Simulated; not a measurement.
Spin polarisation of the 4f3 shell in the neodymium ion Nd3+. Start: [Xe] 4f(up 1.5, down 1.5); electrons of 4f are moved from spin down to spin up, other shells keep equal spins. All-electron calculation, non-relativistic Kohn-Sham, BLYP, spin-polarised, spherical densities, point nucleus. Program: a radial shooting solver on a logarithmic mesh with Libxc functionals. Estimate the energy gained and the exchange splitting at a moment of 3 Bohr magnetons.

Answer. At moment 3 the spin-polarisation energy is -1.687 eV and the 4f exchange splitting 2.245 eV, that is 0.748 eV per Bohr magneton; E = -I m^2/4 would give I = 0.750 eV.

Time and hardware: of two timed runs behind this, the shorter took 0.17 s of wall time and the longer 0.23 s, on one thread (processor not recorded).
